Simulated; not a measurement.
Input (CCSD(T)/aug-cc-pV(D+d)Z): A basis named .json is the Basis Set Exchange file of that set.

Input:
```yaml
crystal:
  periodic: [false, false, false]
  atoms:
    - {symbol: Al, position_ang: [-0.00000000, -0.00000000, -0.11472573]}
    - {symbol: H, position_ang: [0.00000000, 0.00000000, 1.49143454]}
basis:
  gaussian:
    orbitals: aug-cc-pV_D+d_Z.json
magnetization: {spin_polarized: true, initial_magnetization: 2}
correlation: {method: ccsd_t, electrons: outside_noble_gas}
output: {forces: true}
```

Output:

```
WARN dft: RAYON_NUM_THREADS=1 ignored (pool sized by the plan → 1); use --threads N
Functional definition: HF
integrals: 0.02 GiB planned
425 factors; integrals over basis functions are off by at most 7.6e-4 eV
mean field: 0.07 GiB planned
mean field evaluation 1: about -6595.6305 eV, gradient 5.5e0 eV
mean field evaluation 2: about -6595.6308 eV, gradient 5.5e0 eV
mean field evaluation 4: about -6596.3305 eV, gradient 1.1e0 eV
mean field evaluation 8: about -6596.3956 eV, gradient 1.0e-2 eV
mean field evaluation 16: about -6596.3913 eV, gradient 2.8e-1 eV
mean field evaluation 32: about -6596.3953 eV, gradient 8.3e-2 eV
mean field evaluation 64: about -6596.3956 eV, gradient 2.9e-2 eV
mean field -6596.39561253 eV, -242.4130675630 hartree, gradient 6.3e-6 eV, S^2 2.007659; 3 other end points of the search recorded, 0 dependent functions left out
determinant -6596.39561253 eV, -242.4130675630 hartree, with singles and doubles -6597.78577220 eV, -242.4641549885 hartree
determinant -6592.94439444 eV, -242.2862376374 hartree, with singles and doubles -6594.28569053 eV, -242.3355293598 hartree
5 core orbitals not correlated
reference -6596.39561253 eV, -242.4130675630 hartree; 3, 1 occupied and 33, 35 virtual orbitals, 425 factors
densities: 0.10 GiB planned
second order -0.98307119 eV of doubles, -0.00000000 eV of singles
coupled cluster: 0.09 GiB planned
cycle   1  -1.38103643 eV  change   -5.3e-2 eV  update   1.8e-2
cycle   2  -1.38689005 eV  change   -5.9e-3 eV  update   7.3e-3
cycle   3  -1.39185989 eV  change   -5.0e-3 eV  update   2.8e-3
cycle   4  -1.39361966 eV  change   -1.8e-3 eV  update   1.2e-3
cycle   5  -1.39410169 eV  change   -4.8e-4 eV  update   5.1e-4
cycle   6  -1.39423146 eV  change   -1.3e-4 eV  update   1.9e-4
cycle   7  -1.39426737 eV  change   -3.6e-5 eV  update   5.5e-5
cycle   8  -1.39426383 eV  change    3.5e-6 eV  update   1.6e-5
cycle   9  -1.39426062 eV  change    3.2e-6 eV  update   4.9e-6
cycle  10  -1.39426078 eV  change   -1.6e-7 eV  update   1.7e-6
cycle  11  -1.39426090 eV  change   -1.2e-7 eV  update   6.0e-7
perturbative correction -0.03115551 eV, -0.0011449438 hartree
the calculation of the forces begins
mean field evaluation 96: about -6596.3954 eV, gradient 1.6e-2 eV
Total energy: -6597.82102893 eV, -242.4654506496 hartree
Atom 0 at    -0.000000    -0.000000    -0.114726 Å, force     0.000000    -0.000000    -0.016811 eV/Å
Atom 1 at     0.000000     0.000000     1.491435 Å, force    -0.000000     0.000000     0.016811 eV/Å
Dipole moment:    -0.000000    -0.000000    -0.117700 e Å
```
